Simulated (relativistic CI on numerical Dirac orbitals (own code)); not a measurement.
Level scheme of Pu³⁷⁺

Calculated at this level of theory: Dirac-Coulomb-Breit CI, separate exchange-only KLI orbitals for each configuration, a model potential for QED, unscaled Slater integrals (own radial code, finite nucleus).

Configuration list (outside the closed core [Ar] 3d10): 4s²4p⁶4d¹⁰4f¹¹, 4s²4p⁶4d⁹4f¹², 4s²4p⁶4d¹⁰4f¹⁰5s, 4s²4p⁶4d⁸4f¹³, 4s²4p⁶4d¹⁰4f⁹5s², 4s²4p⁶4d¹⁰4f¹⁰5p, 4s²4p⁵4d¹⁰4f¹², 4s²4p⁶4d¹⁰4f⁹5s5p, 4s²4p⁶4d¹⁰4f¹⁰5d, 4s²4p⁶4d¹⁰4f⁹5p², 4s²4p⁶4d⁹4f¹¹5s, 4s²4p⁶4d⁹4f¹⁰5s², 4s4p⁶4d¹⁰4f¹², 4s²4p⁴4d¹⁰4f¹³, 4s²4p⁶4d¹⁰4f¹⁰6s, 4s²4p⁵4d⁹4f¹³, 4p⁶4d¹⁰4f¹³, 4s4p⁶4d⁹4f¹³, 4s4p⁶4d¹⁰4f¹¹5s, 4s4p⁵4d¹⁰4f¹³, 4p⁶4d¹⁰4f¹²5s. Levels of other configurations are missing.

| No. | Configuration | Term | J | E (cm⁻¹) | % | Next component (%) | Landé g |
| --- | --- | --- | --- | --- | --- | --- | --- |
| 41 | 4s²4p⁶4d¹⁰4f¹¹ | ²F° | 7/2 | 460109 | 86 | 10 ²G° | 1.120 |
| 42 | 4s²4p⁶4d¹⁰4f¹⁰5s | ⁶I | 17/2 | 1896366 | 63 | 31 ⁴K | 1.238 |
| 43 | 4s²4p⁶4d¹⁰4f¹⁰5s | ⁴I | 15/2 | 1916955 | 42 | 21 ²K | 1.137 |
| 44 | 4s²4p⁶4d¹⁰4f¹⁰5s | ⁴G | 11/2 | 1951700 | 47 | 24 ⁶F | 1.266 |
| 45 | 4s²4p⁶4d¹⁰4f¹⁰5s | ⁴P | 5/2 | 1964255 | 26 | 24 ²D | 1.389 |
| 46 | 4s²4p⁶4d¹⁰4f¹⁰5s | ²G | 9/2 | 1964591 | 30 | 18 ⁴G | 1.093 |
| 47 | 4s²4p⁶4d¹⁰4f¹⁰5s | ²D | 3/2 | 1970693 | 34 | 18 ⁴D | 1.007 |
| 48 | 4s²4p⁶4d¹⁰4f¹⁰5s | ⁴H | 13/2 | 1977321 | 44 | 26 ⁶G | 1.233 |
| 49 | 4s²4p⁶4d¹⁰4f¹⁰5s | ²H | 11/2 | 1991386 | 28 | 17 ⁴H | 1.093 |
| 50 | 4s²4p⁶4d¹⁰4f¹⁰5s | ⁴F | 9/2 | 1994555 | 50 | 26 ⁶F | 1.307 |
| 51 | 4s²4p⁶4d¹⁰4f¹⁰5s | ⁶I | 15/2 | 1999514 | 66 | 16 ⁴I | 1.196 |
| 52 | 4s²4p⁶4d¹⁰4f¹⁰5s | ⁴F | 9/2 | 2004836 | 36 | 25 ²G | 1.221 |
| 53 | 4s²4p⁶4d¹⁰4f¹⁰5s | ²F | 7/2 | 2005354 | 24 | 22 ⁴F | 1.041 |
| 54 | 4s²4p⁶4d¹⁰4f¹⁰5s | ²F | 7/2 | 2011514 | 26 | 22 ²G | 1.026 |
| 55 | 4s²4p⁶4d¹⁰4f¹⁰5s | ⁴I | 13/2 | 2011910 | 41 | 32 ⁶I | 1.099 |
| 56 | 4s²4p⁶4d¹⁰4f¹⁰5s | ⁶I | 17/2 | 2031036 | 30 | 24 ²L | 1.147 |
| 57 | 4s²4p⁶4d¹⁰4f¹⁰5s | ⁶S | 5/2 | 2034755 | 23 | 23 ²D | 1.486 |
| 58 | 4s²4p⁶4d¹⁰4f¹⁰5s | ⁴I | 15/2 | 2042584 | 31 | 26 ²L | 1.042 |
| 59 | 4s²4p⁶4d¹⁰4f¹⁰5s | ²D | 3/2 | 2043089 | 31 | 17 ⁴F | 0.993 |
| 60 | 4s²4p⁶4d¹⁰4f¹⁰5s | ⁶F | 11/2 | 2045923 | 42 | 15 ⁴H | 1.233 |
| 61 | 4s²4p⁶4d¹⁰4f¹⁰5s | ⁶G | 13/2 | 2050914 | 45 | 20 ⁴I | 1.252 |
| 62 | 4s²4p⁶4d¹⁰4f¹⁰5s | ²H | 9/2 | 2053965 | 16 | 15 ⁶F | 1.065 |
| 63 | 4s²4p⁶4d¹⁰4f¹⁰5s | ⁶F | 7/2 | 2054300 | 31 | 16 ⁴G | 1.114 |
| 64 | 4s²4p⁶4d¹⁰4f¹⁰5s | ⁴G | 9/2 | 2056098 | 19 | 18 ⁴F | 1.127 |
| 65 | 4s²4p⁶4d¹⁰4f¹⁰5s | ⁴L | 19/2 | 2061417 | 81 | 17 ⁴M | 1.135 |
| 66 | 4s²4p⁶4d¹⁰4f¹⁰5s | ⁴D | 1/2 | 2061458 | 51 | 34 ⁶F | -0.011 |
| 67 | 4s²4p⁶4d¹⁰4f¹⁰5s | ⁴F | 7/2 | 2065777 | 35 | 21 ⁴D | 1.178 |
| 68 | 4s²4p⁶4d¹⁰4f¹⁰5s | ⁴F | 5/2 | 2066077 | 34 | 18 ⁶S | 1.295 |
| 69 | 4s²4p⁶4d¹⁰4f¹⁰5s | ⁶G | 11/2 | 2066134 | 39 | 21 ⁴I | 1.175 |
| 70 | 4s²4p⁶4d¹⁰4f¹⁰5s | ²D | 3/2 | 2071340 | 30 | 20 ⁴D | 1.035 |

Energies count from the lowest computed level; ° marks odd parity.

The mean weight of the leading LS term, summed over parents, in these 30 levels is 39 %, and that of the leading jj configuration (from the same eigenvectors) 88 %, so the LS labels are nominal.

At this charge energies of transitions that change n are usually good to better than 1 %, and those within a shell (Δn = 0) to a few per cent. Terms inside the open d or f shell come out too wide with unscaled integrals, by 10 to 20 % near the neutral atom and by less at high charge.

LS names give the leading component of a level, which can be under half, so a name can repeat, a term be missing and a line seem to break the LS rules.

Timing: the run behind this took 21 s of wall time on one thread (processor not recorded).
